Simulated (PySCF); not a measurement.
## Electron correlation in At⁵⁺ (astatine, charge +5)

Starting occupation: [Xe] 4f14 5d10 6s2. All numbers are calculated (PySCF 2.14, X2C-1e with screened-nucleus spin-orbit coupling, Gaussian nucleus, in x2c-TZVPPall-2c with one added diffuse shell each of s, p, d, f type (12s12p10d4f, 126 functions)). Frozen: [Kr] 4d10 4f14; 20 electrons correlated; the 24 highest virtual spinors left out.

MP2 pair energies summed by pair of shells (mhartree):

```
       pair   energy  share (%)
5d3/2-5d5/2  -122.41       23.4
5d5/2-5d5/2   -89.41       17.1
5d5/2-6s1/2   -64.91       12.4
5d3/2-6s1/2   -42.63        8.2
5d3/2-5d3/2   -39.05        7.5
5d5/2-5p3/2   -28.82        5.5
6s1/2-6s1/2   -21.91        4.2
5d3/2-5p3/2   -20.55        3.9
5d5/2-5p1/2   -14.83        2.8
5p3/2-5p3/2   -12.17        2.3
5p1/2-5p3/2   -10.80        2.1
5d5/2-5s1/2   -10.01        1.9
5d3/2-5p1/2    -9.53        1.8
5p3/2-6s1/2    -9.04        1.7
5p3/2-5s1/2    -6.96        1.3
5d3/2-5s1/2    -6.67        1.3
5p1/2-6s1/2    -3.50        0.7
5p1/2-5s1/2    -3.49        0.7
5p1/2-5p1/2    -2.97        0.6
5s1/2-5s1/2    -2.07        0.4
5s1/2-6s1/2    -1.14        0.2
```

Total MP2 correlation energy: -522.86 mhartree.

The virtual space was cut to 106 spinors, which keep -518.79 of the -522.86 mhartree of MP2 correlation.

| level | correlation energy (mhartree) |
| --- | --- |
| CCSD | -483.04 |

Diagnostics: T1 = 0.0031, largest double amplitude 0.074.

Cost of the coupled-cluster step: 190 s of wall time on 4 threads of Neoverse-V2 (shared host), for 20 occupied and 106 virtual spinors.

Iterations:

```
Init t2, MP2 energy = -0.518789464149138
CCSD nocc = 20, nmo = 126
Init t2, MP2 energy = -0.518789464149138
Init E_corr(GCCSD) = -0.518789464149138
cycle = 1  E_corr(GCCSD) = -0.474679264830365  dE = 0.0441101993  norm(t1,t2) = 0.0387255
cycle = 2  E_corr(GCCSD) = -0.483460945562339  dE = -0.00878168073  norm(t1,t2) = 0.00804822
cycle = 3  E_corr(GCCSD) = -0.482729929690026  dE = 0.000731015872  norm(t1,t2) = 0.00207708
cycle = 4  E_corr(GCCSD) = -0.483045989124822  dE = -0.000316059435  norm(t1,t2) = 0.000684843
cycle = 5  E_corr(GCCSD) = -0.483042194436187  dE = 3.79468863e-06  norm(t1,t2) = 8.91584e-05
cycle = 6  E_corr(GCCSD) = -0.483038810502285  dE = 3.3839339e-06  norm(t1,t2) = 1.2905e-05
cycle = 7  E_corr(GCCSD) = -0.483039341043528  dE = -5.30541243e-07  norm(t1,t2) = 2.25177e-06
cycle = 8  E_corr(GCCSD) = -0.483039336418441  dE = 4.6250877e-09  norm(t1,t2) = 2.31966e-07
GCCSD converged
E(GCCSD) = -22893.23818362609  E_corr = -0.4830393364184407
```

This basis was not built for core-valence correlation, so the inner-shell part is incomplete.
